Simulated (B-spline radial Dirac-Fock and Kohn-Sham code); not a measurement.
**Form factor and incoherent scattering function of At³⁵⁺**

System: At³⁵⁺, [Kr] 4d10 4f4.

Input of the calculation (task.json; shells as n, l, electrons):

```json
{"items": [{
  "Z": 85,
  "q": 35,
  "cfg": [[1, 0, 2], [2, 0, 2], [2, 1, 6], [3, 0, 2], [3, 1, 6], [3, 2, 10], [4, 0, 2], [4, 1, 6], [4, 2, 10], [4, 3, 4]],
  "A": 210,
  "rrms": 5.5391,
  "do": ["scatter"],
  "s": [0.0, 0.05, 0.1, 0.15, 0.2, 0.25, 0.3, 0.35, 0.4, 0.45, 0.5, 0.6, 0.7, 0.8, 0.9, 1.0, 1.1, 1.2, 1.4, 1.6, 1.8, 2.0, 2.5, 3.0, 3.5, 4.0, 5.0, 6.0],
  "pz": [0, 0.1, 0.15, 0.21, 0.31, 0.45, 0.65, 0.95, 1.4, 2.0, 2.9, 4.2, 6.2, 9.0, 13.0, 19.0, 28.0, 40.0, 59.0, 85.0, 120.0],
  "hv_scatter": [2000, 5000, 8047.8, 10000, 20000, 50000, 100000, 500000]
}]}
```

Run with: `python xray_run.py task.json out`

Method: Dirac-Fock orbitals of the configuration average with a finite nucleus. Computed with a radial finite-basis atomic code. f₀ is the Fourier transform of the spherical electron density, S the Waller-Hartree incoherent function, and s = sin θ/λ.

```csv
s (Å⁻¹),f₀,S
0,50.000,0.000
0.05,49.929,0.054
0.1,49.717,0.216
0.15,49.366,0.483
0.2,48.882,0.848
0.25,48.270,1.307
0.3,47.537,1.849
0.35,46.694,2.467
0.4,45.751,3.150
0.45,44.718,3.888
0.5,43.607,4.669
0.6,41.202,6.325
0.7,38.635,8.045
0.8,36.005,9.770
0.9,33.396,11.460
1,30.884,13.092
1.1,28.525,14.653
1.2,26.358,16.142
1.4,22.677,18.915
1.6,19.858,21.448
1.8,17.768,23.763
2,16.210,25.863
2.5,13.482,30.188
3,11.240,33.394
3.5,9.198,35.837
4,7.538,37.786
5,5.546,40.747
6,4.625,42.883
```

f₀ starts at the number of electrons, 50, and has fallen to half at s ≈ 1.27 Å⁻¹. The sum of ⟨r²⟩ over the electrons is 3.860 bohr².
